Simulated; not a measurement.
Compare A (`CC([SiH3])BF`) with its isomer B (`BC[SiH2]CF`).

Program: an electronic-structure code. Geometries: PBE0-D4/def2-TZVP. ΔE: electronic, gas phase. CBS: MP2 limit from def2 TZ/QZ plus the TZ coupled-cluster correction, frozen cores. Functionals use def2-TZVPP. Each species was taken in one conformer, which may not be the lowest.

Problem. Which is lower in electronic energy at CCSD(T)/CBS, and by how much? (Best estimate.)

Solution. Computed: A, by 49.4 kcal/mol.

Problem. Give E(B) − E(A) in kcal/mol with ωB97M-V, PBE0-D4, B2PLYP, CCSD(T)/def2-SVP, LDA (SPW92), PBE-D4, r2SCAN-D4. (Estimate.)

Solution. The calculation gave: ωB97M-V 48.4, PBE0-D4 48.3, B2PLYP 48.9, CCSD(T)/def2-SVP 55.0, LDA (SPW92) 49.9, PBE-D4 47.3, r2SCAN-D4 48.4. None reverses the order clearly.

Problem. Does the order hold for the free energy at 298.15 K (harmonic terms from PBE0-D4)? (An estimate is asked.)

Solution. The program gave: Yes: G(B) − G(A) = +48.5 kcal/mol, for one conformer each. Modes under 60 cm⁻¹, often nearly free rotors, make the harmonic entropy too high.

Largest T1 diagnostic: 0.012.

From r2SCAN to r2SCAN0 (25 % exact exchange), in def2-TZVPP and without D4, E(B) − E(A) moves by +0.8 kcal/mol. Leaving LDA and LC-ωPBE aside and taking each functional with its dispersion term where it has one, the values, not all of them listed here, spread over 3.1 kcal/mol, from BLYP-D4 to PBE-QIDH. LDA lies +3.0 kcal/mol from PBE without D4.

Wall-clock times of runs on species here (13 atoms): BLYP-D4/def2-TZVPP single point (2 runs), 2.2 s each; PBE0-D4/def2-TZVPP single point (2 runs), 3 to 3.2 s each; wB97M-V/def2-TZVPP single point (2 runs), 8.5 to 11 s each; PBE0-D4/def2-TZVP vibrational analysis (2 runs), 2.5 min each. They ran on 4 threads of Arm Neoverse V2 or Intel Xeon 6975P-C. The hosts were shared with other jobs. The program was a development build.
